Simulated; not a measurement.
All-electron atom: the mendelevium ion Md+ in [Rn] 5f12.5 6d0.5 7s1 (fractional occupations, a model configuration).

All-electron calculation, scalar-relativistic Kohn-Sham, SCAN, spin-unpolarised, spherical densities, finite nucleus; meta-GGA in the generalised Kohn-Sham scheme; Fermi nuclear charge, rms radius 5.89 fm (estimated from 0.836 A^(1/3) + 0.57 fm). Program: a radial shooting solver on a logarithmic mesh with Libxc functionals.

Energy parts (eV):
part                       energy
total                  -969086.72
kinetic                1190787.54
electron-nucleus      -2499663.55
Hartree                 355081.02
exchange-correlation    -15291.74

Orbitals (lengths in bohr, moments of r in powers of bohr; <r^-3> diverges for s and p1/2; r(max) is where P^2 peaks):
orbital,occ.,eigenvalue (eV),<r>,<r^-3>,r(max),<r^4>
1s,2,-146367.9,0.01181,-,0.006773,1.171e-07
2s,2,-28448.19,0.04948,-,0.04151,0.00001523
2p,6,-22754.81,0.04750,71510,0.03659,0.00001547
3s,2,-7413.634,0.1280,-,0.1183,0.0005352
3p,6,-5861.528,0.1345,18020,0.1235,0.0006937
3d,10,-4701.624,0.1232,1815,0.1017,0.0005455
4s,2,-2001.962,0.2747,-,0.2626,0.01032
4p,6,-1495.789,0.2999,4978,0.2851,0.01511
4d,10,-1051.640,0.3101,466.1,0.2877,0.01859
4f,14,-606.7312,0.2996,107.6,0.2461,0.01871
5s,2,-468.8562,0.5568,-,0.5334,0.1668
5p,6,-306.6457,0.6311,1287,0.5987,0.2826
5d,10,-153.4292,0.7269,102.4,0.6649,0.5393
5f,12.5,-14.8618,1.062,12.58,0.8027,4.397
6s,2,-70.4872,1.233,-,1.120,4.201
6p,6,-34.2390,1.576,181.0,1.370,12.03
6d,0.5,-6.9271,2.802,4.983,2.034,165.7
7s,1,-10.1237,3.372,-,2.943,247.8

The highest occupied level is 6d at -6.927 eV. Summed over all electrons, <r^2> = 68.19 bohr^2, which gives a Langevin (diamagnetic) susceptibility term of -54 x 10^-6 cm^3/mol. The electron density at the nucleus is 1.495e+07 e/bohr^3 (large components only). The density falls to 0.001 e/bohr^3 at r = 4.42 bohr.

Run time: the calculation behind this needed 0.18 s (wall time) on one thread (processor not recorded).
